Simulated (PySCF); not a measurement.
PySCF input file for C₃H₁₀FNSi, SMILES CN(C)C[SiH2]F, PBE0/def2-TZVP. Geometry: B3LYP-D3(BJ)/def2-SVP. The structure was generated by enumeration, and PubChem lists no compound with its InChIKey, so it may never have been made. The values are those of a single conformer.

```python
import numpy as np
from pyscf import gto, scf, dft, lo
from pyscf.data import radii
from pyscf.prop.polarizability import rks as pol

mol = gto.M(
    atom='''
    C    -2.01950903    1.43253896   -0.11044953
    N    -1.14542051    0.27689258   -0.06441644
    C    -1.84101259   -0.90681146    0.39808901
    C     0.08756278    0.52889925    0.67075120
    Si    1.51910188   -0.58155451    0.15640735
    F     2.00534176   -0.14818773   -1.33986964
    H    -2.38859640    1.74129437    0.89572672
    H    -1.49233273    2.29027898   -0.55582703
    H    -2.89836347    1.21397559   -0.73739758
    H    -2.70875349   -1.11239347   -0.24767140
    H    -2.21122160   -0.80896155    1.44632798
    H    -1.18017865   -1.78519406    0.35926368
    H    -0.05102857    0.50967077    1.78037587
    H     0.43830717    1.55044899    0.43973377
    H     2.66547930   -0.36468239    1.08319890
    H     1.16688302   -2.02499296    0.10596399
    ''',
    basis='def2-TZVP',
    charge=0,
    spin=0,
    max_memory=1600,
    verbose=4,
)
mf = dft.RKS(mol, xc='pbe0').density_fit(auxbasis='def2-universal-jkfit')
mf.grids.level = 3
mf.conv_tol = 1e-10
mf.max_cycle = 100
mf.kernel()
mf.analyze()

# [left out here: the lines that compute and print the populations, bond orders, multipoles, ESP charges and polarizability]
```

Log of the run:

```
[...]
MO #242 energy= 8.36140211947067   occ= 0
MO #243 energy= 8.36914455186562   occ= 0
MO #244 energy= 8.59833480644789   occ= 0
MO #245 energy= 8.61873755819554   occ= 0
MO #246 energy= 8.7716410311039    occ= 0
MO #247 energy= 11.3712546219533   occ= 0
MO #248 energy= 22.4251669100843   occ= 0
MO #249 energy= 22.4517146792246   occ= 0
MO #250 energy= 22.4693495336423   occ= 0
MO #251 energy= 32.6063972577951   occ= 0
MO #252 energy= 57.0318739701382   occ= 0
 ** Mulliken pop on meta-lowdin orthogonal AOs  **
 ** Mulliken pop  **
pop of  0 C 1s            1.99991
pop of  0 C 2s            1.03594
pop of  0 C 3s            0.00259
pop of  0 C 4s            0.00139
pop of  0 C 5s            0.00009
pop of  0 C 2px           1.05521
pop of  0 C 2py           0.99157
pop of  0 C 2pz           1.12817
pop of  0 C 3px           0.00286
pop of  0 C 3py           0.00344
pop of  0 C 3pz           0.00275
pop of  0 C 4px           0.00032
pop of  0 C 4py           0.00041
pop of  0 C 4pz           0.00036
pop of  0 C 3dxy          0.00188
pop of  0 C 3dyz          0.00214
pop of  0 C 3dz^2         0.00137
pop of  0 C 3dxz          0.00197
pop of  0 C 3dx2-y2       0.00060
pop of  0 C 4dxy          0.00017
pop of  0 C 4dyz          0.00014
pop of  0 C 4dz^2         0.00006
pop of  0 C 4dxz          0.00020
pop of  0 C 4dx2-y2       0.00021
pop of  0 C 4f-3          0.00005
pop of  0 C 4f-2          0.00043
pop of  0 C 4f-1          0.00019
pop of  0 C 4f+0          0.00040
pop of  0 C 4f+1          0.00042
pop of  0 C 4f+2          0.00008
pop of  0 C 4f+3          0.00047
pop of  1 N 1s            1.99993
pop of  1 N 2s            1.27451
pop of  1 N 3s            0.00490
pop of  1 N 4s            0.00031
pop of  1 N 5s            0.00002
pop of  1 N 2px           1.13333
pop of  1 N 2py           1.12409
pop of  1 N 2pz           1.63555
pop of  1 N 3px           0.00246
pop of  1 N 3py           0.00206
pop of  1 N 3pz           0.01379
pop of  1 N 4px           0.00013
pop of  1 N 4py           0.00009
pop of  1 N 4pz           0.00034
pop of  1 N 3dxy          0.00118
pop of  1 N 3dyz          0.00137
pop of  1 N 3dz^2         0.00162
pop of  1 N 3dxz          0.00178
pop of  1 N 3dx2-y2       0.00031
pop of  1 N 4dxy          0.00016
pop of  1 N 4dyz          0.00011
pop of  1 N 4dz^2         0.00010
pop of  1 N 4dxz          0.00009
pop of  1 N 4dx2-y2       0.00018
pop of  1 N 4f-3          0.00003
pop of  1 N 4f-2          0.00012
pop of  1 N 4f-1          0.00016
pop of  1 N 4f+0          0.00028
pop of  1 N 4f+1          0.00023
pop of  1 N 4f+2          0.00006
pop of  1 N 4f+3          0.00031
pop of  2 C 1s            1.99991
pop of  2 C 2s            1.03344
pop of  2 C 3s            0.00252
pop of  2 C 4s            0.00127
pop of  2 C 5s            0.00009
pop of  2 C 2px           1.08814
pop of  2 C 2py           0.98699
pop of  2 C 2pz           1.10612
pop of  2 C 3px           0.00227
pop of  2 C 3py           0.00337
pop of  2 C 3pz           0.00321
pop of  2 C 4px           0.00028
pop of  2 C 4py           0.00051
pop of  2 C 4pz           0.00034
pop of  2 C 3dxy          0.00163
pop of  2 C 3dyz          0.00159
pop of  2 C 3dz^2         0.00196
pop of  2 C 3dxz          0.00174
pop of  2 C 3dx2-y2       0.00101
pop of  2 C 4dxy          0.00024
pop of  2 C 4dyz          0.00010
pop of  2 C 4dz^2         0.00010
pop of  2 C 4dxz          0.00018
pop of  2 C 4dx2-y2       0.00019
pop of  2 C 4f-3          0.00008
pop of  2 C 4f-2          0.00014
pop of  2 C 4f-1          0.00008
pop of  2 C 4f+0          0.00050
pop of  2 C 4f+1          0.00061
pop of  2 C 4f+2          0.00006
pop of  2 C 4f+3          0.00055
pop of  3 C 1s            1.99991
pop of  3 C 2s            1.06580
pop of  3 C 3s            0.00172
pop of  3 C 4s            0.00344
pop of  3 C 5s            0.00033
pop of  3 C 2px           1.02641
pop of  3 C 2py           1.17396
pop of  3 C 2pz           1.07602
pop of  3 C 3px           0.00208
pop of  3 C 3py           0.00202
pop of  3 C 3pz           0.00257
pop of  3 C 4px           0.00102
pop of  3 C 4py           0.00052
pop of  3 C 4pz           0.00056
pop of  3 C 3dxy          0.00182
pop of  3 C 3dyz          0.00079
pop of  3 C 3dz^2         0.00294
pop of  3 C 3dxz          0.00232
pop of  3 C 3dx2-y2       0.00098
pop of  3 C 4dxy          0.00029
pop of  3 C 4dyz          0.00012
pop of  3 C 4dz^2         0.00032
pop of  3 C 4dxz          0.00035
pop of  3 C 4dx2-y2       0.00049
pop of  3 C 4f-3          0.00039
pop of  3 C 4f-2          0.00003
pop of  3 C 4f-1          0.00007
pop of  3 C 4f+0          0.00104
pop of  3 C 4f+1          0.00023
pop of  3 C 4f+2          0.00007
pop of  3 C 4f+3          0.00034
pop of  4 Si 1s           1.99999
pop of  4 Si 2s           1.99972
pop of  4 Si 3s           1.00374
pop of  4 Si 4s           0.00611
pop of  4 Si 5s           0.00029
pop of  4 Si 2px          1.99989
pop of  4 Si 2py          1.99989
pop of  4 Si 2pz          1.99988
pop of  4 Si 3px          0.72907
pop of  4 Si 3py          0.75897
pop of  4 Si 3pz          0.45829
pop of  4 Si 4px          0.01128
pop of  4 Si 4py          0.01129
pop of  4 Si 4pz          0.01245
pop of  4 Si 5px          0.00091
pop of  4 Si 5py          0.00062
pop of  4 Si 5pz          0.00154
pop of  4 Si 6px          0.00007
pop of  4 Si 6py          0.00006
pop of  4 Si 6pz          0.00010
pop of  4 Si 3dxy         0.00589
pop of  4 Si 3dyz         0.00818
pop of  4 Si 3dz^2        0.01042
pop of  4 Si 3dxz         0.01390
pop of  4 Si 3dx2-y2      0.00714
pop of  4 Si 4dxy         0.00130
pop of  4 Si 4dyz         0.00123
pop of  4 Si 4dz^2        0.00291
pop of  4 Si 4dxz         0.00342
pop of  4 Si 4dx2-y2      0.00290
pop of  4 Si 4f-3         0.00049
pop of  4 Si 4f-2         0.00035
pop of  4 Si 4f-1         0.00046
pop of  4 Si 4f+0         0.00079
pop of  4 Si 4f+1         0.00092
pop of  4 Si 4f+2         0.00066
pop of  4 Si 4f+3         0.00036
pop of  5 F 1s            1.99997
pop of  5 F 2s            1.84814
pop of  5 F 3s            0.00135
pop of  5 F 4s            0.00047
pop of  5 F 5s            0.00004
pop of  5 F 2px           1.91876
pop of  5 F 2py           1.92235
pop of  5 F 2pz           1.80203
pop of  5 F 3px           0.00256
pop of  5 F 3py           0.00250
pop of  5 F 3pz           0.00081
pop of  5 F 4px           0.00039
pop of  5 F 4py           0.00036
pop of  5 F 4pz           0.00114
pop of  5 F 3dxy          0.00032
pop of  5 F 3dyz          0.00199
pop of  5 F 3dz^2         0.00324
pop of  5 F 3dxz          0.00208
pop of  5 F 3dx2-y2       0.00028
pop of  5 F 4dxy          0.00006
pop of  5 F 4dyz          0.00034
pop of  5 F 4dz^2         0.00057
pop of  5 F 4dxz          0.00034
pop of  5 F 4dx2-y2       0.00005
pop of  5 F 4f-3          0.00000
pop of  5 F 4f-2          0.00003
pop of  5 F 4f-1          0.00007
pop of  5 F 4f+0          0.00008
pop of  5 F 4f+1          0.00008
pop of  5 F 4f+2          0.00002
pop of  5 F 4f+3          0.00000
pop of  6 H 1s            0.91459
pop of  6 H 2s            0.00453
pop of  6 H 3s            0.00238
pop of  6 H 2px           0.00015
pop of  6 H 2py           0.00015
pop of  6 H 2pz           0.00080
pop of  7 H 1s            0.87565
pop of  7 H 2s            0.00409
pop of  7 H 3s            0.00228
pop of  7 H 2px           0.00021
pop of  7 H 2py           0.00049
pop of  7 H 2pz           0.00019
pop of  8 H 1s            0.87580
pop of  8 H 2s            0.00405
pop of  8 H 3s            0.00229
pop of  8 H 2px           0.00051
pop of  8 H 2py           0.00008
pop of  8 H 2pz           0.00029
pop of  9 H 1s            0.87421
pop of  9 H 2s            0.00406
pop of  9 H 3s            0.00232
pop of  9 H 2px           0.00049
pop of  9 H 2py           0.00011
pop of  9 H 2pz           0.00028
pop of  10 H 1s           0.91609
pop of  10 H 2s           0.00443
pop of  10 H 3s           0.00238
pop of  10 H 2px          0.00014
pop of  10 H 2py          0.00018
pop of  10 H 2pz          0.00077
pop of  11 H 1s           0.87621
pop of  11 H 2s           0.00378
pop of  11 H 3s           0.00222
pop of  11 H 2px          0.00029
pop of  11 H 2py          0.00061
pop of  11 H 2pz          0.00005
pop of  12 H 1s           0.90264
pop of  12 H 2s           0.00462
pop of  12 H 3s           0.00240
pop of  12 H 2px          0.00024
pop of  12 H 2py          0.00014
pop of  12 H 2pz          0.00079
pop of  13 H 1s           0.86328
pop of  13 H 2s           0.00411
pop of  13 H 3s           0.00225
pop of  13 H 2px          0.00015
pop of  13 H 2py          0.00069
pop of  13 H 2pz          0.00011
pop of  14 H 1s           1.10775
pop of  14 H 2s           0.00389
pop of  14 H 3s           0.00103
pop of  14 H 2px          0.00293
pop of  14 H 2py          0.00020
pop of  14 H 2pz          0.00153
pop of  15 H 1s           1.10578
pop of  15 H 2s           0.00328
pop of  15 H 3s           0.00094
pop of  15 H 2px          0.00027
pop of  15 H 2py          0.00419
pop of  15 H 2pz          0.00020
 [note: PySCF takes these on meta-Lowdin orbitals]
 ** Mulliken atomic charges  **
charge of    0C =     -0.23578
charge of    1N =     -0.19960
charge of    2C =     -0.23919
charge of    3C =     -0.36894
charge of    4Si =      0.94452
charge of    5F =     -0.51042
charge of    6H =      0.07740
charge of    7H =      0.11709
charge of    8H =      0.11696
charge of    9H =      0.11852
charge of   10H =      0.07600
charge of   11H =      0.11685
charge of   12H =      0.08917
charge of   13H =      0.12941
charge of   14H =     -0.11732
charge of   15H =     -0.11467
Dipole moment(X, Y, Z, Debye): -1.33254,  0.22416,  1.73845
Mulliken charges [-0.3053 -0.14   -0.3031 -0.2828  0.5197 -0.3383  0.0962  0.1323  0.1279
  0.1308  0.0993  0.1261  0.0985  0.1317 -0.0508 -0.0423] spin [0. 0. 0. 0. 0. 0. 0. 0. 0. 0. 0. 0. 0. 0. 0. 0.]
lowdin charges [-0.3372  0.0312 -0.3371 -0.429   0.2228 -0.0297  0.1025  0.1189  0.1196
  0.1205  0.1028  0.1179  0.1276  0.1504 -0.0407 -0.0406] spin [0. 0. 0. 0. 0. 0. 0. 0. 0. 0. 0. 0. 0. 0. 0. 0.]
meta_lowdin charges [-0.2358 -0.1996 -0.2392 -0.3689  0.9445 -0.5104  0.0774  0.1171  0.117
  0.1185  0.076   0.1169  0.0892  0.1294 -0.1173 -0.1147] spin [0. 0. 0. 0. 0. 0. 0. 0. 0. 0. 0. 0. 0. 0. 0. 0.]
IAO charges [-0.305  -0.2415 -0.306  -0.4651  1.1061 -0.5436  0.1026  0.1459  0.1459
  0.1475  0.1011  0.1442  0.1147  0.1576 -0.1538 -0.1506] spin [0. 0. 0. 0. 0. 0. 0. 0. 0. 0. 0. 0. 0. 0. 0. 0.]
bond order C1-N2: Mayer 0.992, Wiberg (Lowdin) 1.332
bond order C1-C3: Mayer 0.008, Wiberg (Lowdin) 0.190
bond order N2-C3: Mayer 0.988, Wiberg (Lowdin) 1.333
bond order C1-C4: Mayer 0.012, Wiberg (Lowdin) 0.185
bond order N2-C4: Mayer 0.943, Wiberg (Lowdin) 1.294
bond order C3-C4: Mayer 0.019, Wiberg (Lowdin) 0.181
bond order N2-Si5: Mayer 0.031, Wiberg (Lowdin) 0.139
bond order C4-Si5: Mayer 1.010, Wiberg (Lowdin) 1.148
bond order Si5-F6: Mayer 1.069, Wiberg (Lowdin) 1.680
bond order C1-H7: Mayer 0.958, Wiberg (Lowdin) 0.915
bond order C1-H8: Mayer 0.971, Wiberg (Lowdin) 0.915
bond order C1-H9: Mayer 0.970, Wiberg (Lowdin) 0.913
bond order C3-H10: Mayer 0.970, Wiberg (Lowdin) 0.913
bond order C3-H11: Mayer 0.961, Wiberg (Lowdin) 0.913
bond order C3-H12: Mayer 0.963, Wiberg (Lowdin) 0.906
bond order C4-H13: Mayer 0.912, Wiberg (Lowdin) 0.852
bond order C4-H14: Mayer 0.934, Wiberg (Lowdin) 0.836
bond order Si5-H15: Mayer 0.936, Wiberg (Lowdin) 0.932
bond order Si5-H16: Mayer 0.939, Wiberg (Lowdin) 0.933
dipole / D [-1.3325  0.2242  1.7385] traceless quadrupole (Buckingham) / D A [[-1.8720e-01  2.8000e-03  4.2371e+00]
 [ 2.8000e-03  3.7790e+00 -5.5060e-01]
 [ 4.2371e+00 -5.5060e-01 -3.5918e+00]]
ESP charges [-0.6936  0.0591 -0.4885 -0.3713  0.444  -0.2591  0.1883  0.2169  0.2279
  0.1788  0.1525  0.1618  0.1307  0.1921 -0.0822 -0.0574]
Isotropic polarizability 71.8932420943
Polarizability anisotropy 15.3170749767
 [note: both in bohr^3. This anisotropy is formed from the diagonal elements alone (81.30, 70.63, 63.75), so it depends on the axes; the rotation-invariant anisotropy also includes the off-diagonal elements (xy -4.19, xz 1.22, yz 0.08) and is larger]
```

The run converged.
